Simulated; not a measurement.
Values are calculated unless marked as measured or tabulated.
Hs I, 108 electrons, occupied as [Rn] 5f14 6d6 7s1.75 6f0.25 (fractional occupations, a model configuration). Code: a radial shooting solver on a logarithmic mesh with Libxc functionals. Model: scalar-relativistic Kohn-Sham, exchange-only B88, spin-unpolarised, spherical densities, finite nucleus; Fermi nuclear charge, rms radius 5.97 fm (estimated from 0.836 A^(1/3) + 0.57 fm).

Local quantities along the radius. ELF = 1/(1 + alpha^2) is the electron localisation function; alpha = (tau - tau_W)/tau_unif compares the Pauli kinetic energy density with that of the uniform gas. tau is taken from the large components.

```
   r/bohr * ELF (the largest magnitude, 0.999, reaches the edge; | marks zero)
 0.001814 |                                                      *
 0.002216 |                                                      *
 0.002685 |                                                      *
 0.003253 |                                                      *
 0.003973 |                                                      *
 0.004814 |                                                     *
 0.005833 |                                                   *
 0.007124 |                                                *
 0.008633 |                                        *
  0.01046 |                            *
  0.01278 |                   *
  0.01548 |                  *
  0.01876 |                       *
  0.02291 |                                *
  0.02776 |                                       *
  0.03363 |                                        *
  0.04108 |                                  *
  0.04978 |                       *
  0.06031 |                  *
  0.07367 |                          *
  0.08926 |                                    *
   0.1082 |                                    *
   0.1321 |                         *
   0.1601 |                 *
   0.1939 |                           *
   0.2369 |                                     *
    0.287 |                                  *
   0.3478 |                   *
   0.4248 |                 *
   0.5147 |                                *
   0.6236 |                                  *
   0.7617 |                            *
   0.9229 |                        *
    1.118 |                          *
    1.366 |                           *
    1.655 |                       *
    2.005 |                    *
    2.449 |                    *
    2.968 |                   *
    3.596 |               *
    4.392 |       *
    5.322 |  *
    6.448 *
    7.876 *
    9.543 *
    14.12 *
    17.11 *
    20.73 *
    25.32 *
    30.69 *
    37.18 *
    45.41 *
    55.02 *
    66.67 *
```

On this mesh the ELF has minima near r = 0.015, 0.060, 0.16, 0.42 bohr, which separate the shells, and maxima near 0.034 (0.75), 0.11 (0.68), 0.24 (0.70), 0.62 (0.64), 1.4 (0.50).

Cost: the run behind this took 0.58 s of wall time on one thread (processor not recorded).
